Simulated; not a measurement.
Values are calculated unless marked as measured or tabulated.
All-electron atom: Ts in [Rn] 5f14 6d9 7s2 7p6 (a chosen configuration; the ground configuration is not known).

Level of theory: Dirac Kohn-Sham, BLYP, spin-unpolarised, spherical densities, finite nucleus; open shells are shared between the two j in proportion to 2j + 1; Fermi nuclear charge, rms radius 6.13 fm (estimated from 0.836 A^(1/3) + 0.57 fm) (a radial shooting solver on a logarithmic mesh with Libxc functionals).

Energy parts (Ry):
part                        energy
total                 -107055.5264
kinetic                161606.4293
electron-nucleus      -304511.6803
Hartree                 37395.3511
exchange-correlation    -1545.6266

Orbitals (lengths in bohr, moments of r in powers of bohr; r(max) is where P^2 peaks; r(90%) holds 90 % of the orbital's charge):
orbital  occ.  eigenvalue (Ry)    r(max)  r(90%)      <r^4>   <1/r>
1s1/2       2        -15891.85  0.004635  0.0173  4.665e-08   209.5
2s1/2       2        -3303.683   0.03164  0.0600  5.386e-06   57.21
2p1/2       2        -3237.084   0.01977  0.0499  2.684e-06   58.87
2p3/2       4        -2205.961   0.03280  0.0692  9.590e-06   30.32
3s1/2       2        -895.4109   0.09198   0.147  0.0001971   19.72
3p1/2       2        -859.1751   0.08293   0.139  0.0001551   20.01
3p3/2       4        -607.8868    0.1080   0.174  0.0003867   12.43
3d3/2       4        -547.5474   0.08126   0.154  0.0002300   12.33
3d5/2       6        -507.2799   0.08720   0.162  0.0002867   11.33
4s1/2       2        -262.4380    0.2042   0.304   0.003684   8.309
4p1/2       2        -243.8316    0.1978   0.300   0.003475   8.305
4p3/2       4        -171.1620    0.2432   0.364   0.007555   5.746
4d3/2       4        -141.4977    0.2292   0.359   0.007029   5.579
4d5/2       6        -130.3952    0.2404   0.375   0.008394   5.217
4f5/2       6        -91.60982    0.1952   0.355   0.006616   5.011
4f7/2       8        -88.29570    0.1999   0.362   0.007181   4.877
5s1/2       2        -71.96798    0.4047   0.584    0.05156   3.843
5p1/2       2        -63.31772    0.4061   0.594    0.05486   3.764
5p3/2       4        -41.80882    0.4896   0.717     0.1167   2.774
5d3/2       4        -29.02616    0.5022   0.763     0.1474   2.578
5d5/2       6        -26.09042    0.5246   0.798     0.1767   2.428
6s1/2       2        -15.23149    0.7864    1.15     0.7895   1.752
6p1/2       2        -11.87039    0.8163    1.22     0.9839   1.653
5f5/2       6        -10.78446    0.5515   0.923     0.3133   2.093
5f7/2       8        -10.11128    0.5631   0.944     0.3438   2.038
6p3/2       4         -6.81079     1.001    1.52      2.369   1.236
6d3/2     3.6         -2.73450     1.143    1.88      5.459   1.012
6d5/2     5.4         -2.25947     1.205    2.00      7.088  0.9445
7s1/2       2         -1.89282     1.667    2.64      21.42  0.7135
7p1/2       2         -1.01912     1.858    3.12      41.81  0.6100
7p3/2       4         -0.39274     2.495    4.52      183.3  0.4180

The highest occupied level is 7p3/2 at -5.344 eV. Summed over all electrons, <r^2> = 100.8 bohr^2, which gives a Langevin (diamagnetic) susceptibility term of -79.9 x 10^-6 cm^3/mol. The density falls to 0.001 e/bohr^3 at r = 4.92 bohr.

Run time: the calculation behind this needed 0.28 s on one thread (processor not recorded).
